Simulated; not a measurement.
Correlation energies of C2H8BN, SMILES `BN(C)C` by basis set

Z-matrix (Å, degrees):
```
C
N 1 1.445
H 1 1.096 2 110.9
H 1 1.088 2 109.9 3 -120.3
H 1 1.096 2 110.9 3 119.4
C 2 1.445 1 113.1 3 -59.7
B 2 1.385 1 123.4 3 120.3
H 6 1.096 2 110.9 1 59.7
H 6 1.096 2 110.9 1 -59.7
H 6 1.088 2 109.9 1 -180.0
H 7 1.198 2 118.9 1 -180.0
H 7 1.198 2 118.9 1 0.0
```

The species carries charge 0 and has multiplicity 1. Geometry: relaxed with PBE0-D4/def2-TZVP. Frozen core, restricted reference. CBS rows extrapolate triple and quadruple zeta; past MP2 they add the triple-zeta difference.

| basis | HF (Eh) | MP2 corr. | CCSD corr. | (T) | CCSD(T) total |
| --- | --- | --- | --- | --- | --- |
| def2-SVP | -159.43123 | ? | ? | -0.01750 | ? |
| def2-TZVPP | -159.60711 | -0.67407 | -0.71820 | -0.02754 | -160.35285 |
| def2-QZVPP | ? | -0.71719 | – | – | – |
| CBS(def2) | -159.61624 | -0.74913 | ? | as TZ | ? |

Task: Fill in the withheld values. (An estimate is asked.)

Result: the program gave: def2-SVP MP2 corr.: -0.54984; def2-SVP CCSD corr.: -0.60376; def2-SVP CCSD(T) total: -160.05249; def2-QZVPP HF (Eh): -159.61513; CBS(def2) CCSD corr.: -0.79325; CBS(def2) CCSD(T) total: -160.43703.

Wall times of runs on this molecule (12 atoms): PBE0-D4/def2-SVP single point, 2.2 s; PBE0-D4/def2-TZVPP single point, 6 s; PBE0-D4/def2-QZVPP single point, 18 s; PBE0-D4/def2-TZVP relaxation, 36 s; CCSD(T)/def2-TZVPP single point, 3.8 min; PBE0-D4/def2-TZVP vibrational analysis, 5 min. They ran on 2 threads (processor not recorded). The program was a development build.
